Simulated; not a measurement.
Here is a job for the program.
Input:
```yaml
crystal:
  periodic: [false, false, false]
  atoms:
    - {symbol: I, position_ang: [0.00000000, 0.00000000, 0.00000000]}
basis:
  gaussian:
    orbitals: 6-311G__.json
hamiltonian:
  xc: b3lyp
magnetization: {spin_polarized: true, initial_magnetization: 1}
```
The basis file holds 6-311G** in the JSON format of the Basis Set Exchange.

Task: What does this run give for the total energy, number of basis functions?

Result: 
```json
{
 "total_energy": "-6919.5049 Eh",
 "number_of_basis_functions": "62"
}
```
